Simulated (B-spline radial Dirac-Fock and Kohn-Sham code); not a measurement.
Level of theory: ΔSCF Dirac-Fock with Breit, self-energy and vacuum polarisation, finite nucleus, configuration average; an atomic code on a B-spline grid. Free neutral atoms.

Question: Order these X-ray lines by photon energy, lowest first.
A. Np Kβ2''
B. Fm Kβ3
C. Au Kβ2''
D. Fm Kβ1
E. Tl Kβ2''
F. Am Kβ1

Answer: C (80070.8 eV), E (84797.3 eV), A (117326.1 eV), F (120261.0 eV), B (135134.2 eV), D (136504.2 eV).

Values without a named source are computed, but for edge energies of neutral atoms, which are taken from tables.
